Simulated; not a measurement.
Polarisabilities and homonuclear dispersion coefficients (atomic units). Level of theory: scalar-relativistic Kohn-Sham, PBE, spin-polarised, spherical densities, finite nucleus; Fermi nuclear charge, rms radius of each element as measured or else 0.836 A^(1/3) + 0.57 fm (a radial shooting solver on a logarithmic mesh with Libxc functionals). Response by self-consistent Sternheimer equations with the Hartree and adiabatic LDA kernel, the relativistic mass of each level held fixed and spin-orbit coupling left out. "Uncoupled" leaves out the induced potential. Quadrupole and octupole values are given only where no p, d or f shell is open.

species  configuration  alpha1 (bohr^3)  alpha1, uncoupled  alpha2 (bohr^5)  alpha3 (bohr^7)      C6     C8  recommended alpha1
Mg            [Ne] 3s2            72.31              123.7            894.7            17610   635.3  45220        71.2 +/- 0.4
Al+           [Ne] 3s2            23.57              40.44            128.1             1115   118.1   3904                   -
Si2+          [Ne] 3s2            11.28              19.17            35.80            183.4   38.19  762.6                   -
P3+           [Ne] 3s2            6.432              10.82            13.56            46.32   15.98  216.9                   -
S4+           [Ne] 3s2            4.064              6.777            6.129            15.02   7.781  76.99                   -
Cl5+          [Ne] 3s2            2.748              4.546            3.117            5.744   4.198  31.69                   -
Ar6+          [Ne] 3s2            1.952              3.205            1.725            2.475   2.440  14.52                   -
K7+           [Ne] 3s2            1.439              2.347            1.018            1.167   1.500  7.223                   -
Ca8+          [Ne] 3s2            1.093              1.770           0.6319           0.5910  0.9653  3.834                   -

Recommended values: Schwerdtfeger and Nagle, table of static dipole polarisabilities (2023 update), measured or computed.

Run times: 9 timed runs behind this needed 0.27 to 2.7 s of wall time each (median 0.27 s), on one thread (processor not recorded).
